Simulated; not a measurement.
Reactions of C₂H₅NSi, SMILES `[SiH3]C1C=N1`.

Gas-phase electronic energies from the program, PBE0-D4/def2-TZVP geometries. CCSD(T)/CBS is the MP2 limit (def2-TZVPP, def2-QZVPP) plus CCSD(T) − MP2 in def2-TZVPP, frozen cores. Double bonds are as drawn, so ΔE can hold a change between cis and trans. One conformer a species, not always the lowest. Close contacts that the SMILES don't draw, and that count in the energies: S···Al 2.54 Å in `[AlH2][O]CS`; S···Al 2.50 Å in `[AlH2][O]CS[SiH3]`.

| reaction | MP2/CBS(def2) (kcal/mol) |
| --- | --- |
| `[SiH3]C1C=N1` + `C/C=C\F` → `C/C=C(\F)[SiH3]` + `C1=NC1` | -1.1 |
| `[SiH3]C1C=N1` + `N=C(O)F` → `N=C(F)O[SiH3]` + `C1=NC1` | -17.7 |
| `[SiH3]C1C=N1` + `NC(F)S` → `NC(F)([SiH3])S` + `C1=NC1` | 0.8 |
| `[SiH3]C1C=N1` + `[AlH2][O]CS` → `[AlH2][O]CS[SiH3]` + `C1=NC1` | -16.6 |
| `[SiH3]C1C=N1` + `O[Si](Cl)(Cl)Cl` → `[SiH3]O[Si](Cl)(Cl)Cl` + `C1=NC1` | -27.6 |
| `[SiH3]C1C=N1` + `O[Si](O)(F)O[SiH3]` → `O[Si](F)(O[SiH3])O[SiH3]` + `C1=NC1` | -26.9 |

Task: Give the CCSD(T)/CBS values in the same order. (Best estimate.)

Result: The calculation gave: -1.4, -17.7, 0.7, -15.9, -27.5, -27.0 kcal/mol.

Largest T1 diagnostic: 0.013, for `N=C(F)O[SiH3]`.

Wall-clock times of runs on species here: PBE0-D4/def2-TZVP vibrational analysis (10 runs), 30 s to 3.9 min each. They ran on 2 to 4 threads of various AMD EPYC, Arm Neoverse and Intel Xeon processors (where recorded). Some shared hosts; development build.
